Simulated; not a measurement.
Values are calculated unless marked as measured or tabulated.
All-electron atom: Lr in [Rn] 5f14 7s2 7p1.

Level of theory: Dirac Kohn-Sham, PBE, spin-unpolarised, spherical densities, finite nucleus; open shells fill j = l - 1/2 first; Fermi nuclear charge, rms radius 5.95 fm (estimated from 0.836 A^(1/3) + 0.57 fm) (a radial shooting solver on a logarithmic mesh with Libxc functionals).

Energy parts (hartree):
| part | energy |
|---|---|
| total | -37726.4916 |
| kinetic | 49650.5957 |
| electron-nucleus | -100607.0382 |
| Hartree | 13824.2907 |
| exchange-correlation | -594.3398 |

Orbitals (lengths in bohr, moments of r in powers of bohr; <r^-3> diverges for s and p1/2):
orbital  occ.  eigenvalue (hartree)  <r^-3>  small-component weight
1s1/2       2             -5631.939       -                1.67e-01
2s1/2       2             -1100.271       -                4.03e-02
2p1/2       2             -1067.288       -                4.06e-02
2p3/2       4             -816.2881   53710                3.25e-02
3s1/2       2             -287.3589       -                1.40e-02
3p1/2       2             -271.7606       -                1.41e-02
3p3/2       4             -212.2489   14020                1.16e-02
3d3/2       4             -187.7563    2523                1.15e-02
3d5/2       6             -176.6021    1801                1.10e-02
4s1/2       2             -77.83308       -                5.32e-03
4p1/2       2             -70.45824       -                5.23e-03
4p3/2       4             -54.09049    3936                4.30e-03
4d3/2       4             -42.49442   681.2                4.08e-03
4d5/2       6             -39.64238   470.8                3.87e-03
4f5/2       6             -24.36351   123.9                3.53e-03
4f7/2       8             -23.55743   114.0                3.44e-03
5s1/2       2             -18.23635       -                1.89e-03
5p1/2       2             -15.12156       -                1.78e-03
5p3/2       4             -10.77583    1037                1.42e-03
5d3/2       4              -6.22585   155.5                1.19e-03
5d5/2       6              -5.58988   105.1                1.11e-03
5f5/2       6              -0.54530   15.80                6.38e-04
5f7/2       8              -0.44780   14.00                6.03e-04
6s1/2       2              -2.64578       -                4.62e-04
6p1/2       2              -1.69477       -                3.74e-04
6p3/2       4              -1.01672   146.9                2.48e-04
7s1/2       2              -0.22326       -                5.03e-05
7p1/2       1              -0.08785       -                2.64e-05
7p3/2       0              -0.05045   7.979                1.67e-05

The highest occupied level is 7p1/2 at -2.391 eV. The density falls to 0.001 e/bohr^3 at r = 5.21 bohr.

Timing: the calculation behind this took 0.21 s of wall time on one thread (processor not recorded).
